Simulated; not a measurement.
The numbers below are computed, except where a source is named.
Species: U II. Configuration: [Rn] 5f3 6d1 7s1 (not the ground configuration).

Code: a radial shooting solver on a logarithmic mesh with Libxc functionals. Model: Dirac Kohn-Sham, PBE, spin-unpolarised, spherical densities, point nucleus; open shells fill j = l - 1/2 first.

Energy parts (eV):
part                       energy
total                  -764168.95
kinetic                 937908.62
electron-nucleus      -1973540.74
Hartree                 284485.15
exchange-correlation    -13021.97

Orbitals (lengths in bohr, moments of r in powers of bohr):
| orbital | occ. | eigenvalue (eV) | <r> | <r^4> | small-component weight |
|---|---|---|---|---|---|
| 1s1/2 | 2 | -115840.8 | 0.01364 | 1.953e-07 | 1.28e-01 |
| 2s1/2 | 2 | -21637.54 | 0.05649 | 0.00002653 | 3.01e-02 |
| 2p1/2 | 2 | -20858.39 | 0.04576 | 0.00001520 | 3.02e-02 |
| 2p3/2 | 4 | -17028.53 | 0.05599 | 0.00002872 | 2.55e-02 |
| 3s1/2 | 2 | -5465.544 | 0.1471 | 0.0009441 | 1.03e-02 |
| 3p1/2 | 2 | -5112.769 | 0.1382 | 0.0008018 | 1.03e-02 |
| 3p3/2 | 4 | -4230.288 | 0.1566 | 0.001275 | 8.89e-03 |
| 3d3/2 | 4 | -3674.268 | 0.1351 | 0.0008072 | 8.79e-03 |
| 3d5/2 | 6 | -3495.350 | 0.1405 | 0.0009218 | 8.44e-03 |
| 4s1/2 | 2 | -1396.588 | 0.3199 | 0.01918 | 3.74e-03 |
| 4p1/2 | 2 | -1237.899 | 0.3183 | 0.01957 | 3.64e-03 |
| 4p3/2 | 4 | -1007.850 | 0.3548 | 0.02984 | 3.11e-03 |
| 4d3/2 | 4 | -755.8953 | 0.3517 | 0.03137 | 2.90e-03 |
| 4d5/2 | 6 | -713.6163 | 0.3626 | 0.03525 | 2.77e-03 |
| 4f5/2 | 6 | -382.5927 | 0.3521 | 0.03778 | 2.43e-03 |
| 4f7/2 | 8 | -371.5808 | 0.3575 | 0.03999 | 2.38e-03 |
| 5s1/2 | 2 | -314.3197 | 0.6677 | 0.3486 | 1.20e-03 |
| 5p1/2 | 2 | -252.8647 | 0.6951 | 0.4204 | 1.10e-03 |
| 5p3/2 | 4 | -198.5320 | 0.7742 | 0.6473 | 9.23e-04 |
| 5d3/2 | 4 | -108.8546 | 0.8685 | 1.112 | 7.31e-04 |
| 5d5/2 | 6 | -100.8081 | 0.8967 | 1.266 | 6.91e-04 |
| 5f5/2 | 3 | -9.3992 | 1.468 | 17.22 | 2.94e-04 |
| 5f7/2 | 0 | -8.5712 | 1.518 | 20.46 | 2.79e-04 |
| 6s1/2 | 2 | -53.3656 | 1.476 | 8.503 | 2.90e-04 |
| 6p1/2 | 2 | -35.7021 | 1.653 | 13.99 | 2.30e-04 |
| 6p3/2 | 4 | -26.8674 | 1.890 | 24.28 | 1.76e-04 |
| 6d3/2 | 1 | -8.1045 | 2.899 | 167.0 | 7.26e-05 |
| 6d5/2 | 0 | -7.5275 | 3.044 | 203.2 | 6.54e-05 |
| 7s1/2 | 1 | -9.2156 | 3.780 | 376.7 | 4.40e-05 |

The highest occupied level is 6d3/2 at -8.105 eV. The configuration is held as typed, so some empty levels lie below it. Summed over all electrons, <r^2> = 79.69 bohr^2, which gives a Langevin (diamagnetic) susceptibility term of -63.1 x 10^-6 cm^3/mol.

Cost: the calculation behind this needed 0.19 s (wall time) on one thread (processor not recorded).
